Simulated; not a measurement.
Ac23+, 66 electrons, occupied as [Kr] 4d10 4f14 5s2 5p4. All-electron calculation, Dirac Kohn-Sham, Wu-Cohen GGA, spin-unpolarised, spherical densities, point nucleus; open shells fill j = l - 1/2 first. Program: a radial shooting solver on a logarithmic mesh with Libxc functionals.

Unscreened Slater integrals over Kohn-Sham orbitals (hartree). Large and small components are both included.

integral           value
F0(5p3/2,5p3/2)   1.2018
F2(5p3/2,5p3/2)  0.64950
F0(5p3/2,5p1/2)   1.2459
G2(5p3/2,5p1/2)  0.64385
F0(5p3/2,5s1/2)   1.2610
G1(5p3/2,5s1/2)  0.82293
F0(5p3/2,4f7/2)   1.4691
F2(5p3/2,4f7/2)  0.47857
G2(5p3/2,4f7/2)  0.14824
G4(5p3/2,4f7/2)  0.13817
F0(5p1/2,5p1/2)   1.2988
F0(5p1/2,5s1/2)   1.3166
G1(5p1/2,5s1/2)  0.91222
F0(5p1/2,4f7/2)   1.5648
G4(5p1/2,4f7/2)  0.17106
F0(5s1/2,5s1/2)   1.3356
F0(5s1/2,4f7/2)   1.5985
G3(5s1/2,4f7/2)  0.19352
F0(4f7/2,4f7/2)   2.4434
F2(4f7/2,4f7/2)   1.2623
F4(4f7/2,4f7/2)  0.81551
F6(4f7/2,4f7/2)  0.59395

Time and hardware: the run behind this took 0.14 s of wall time on one thread (processor not recorded).
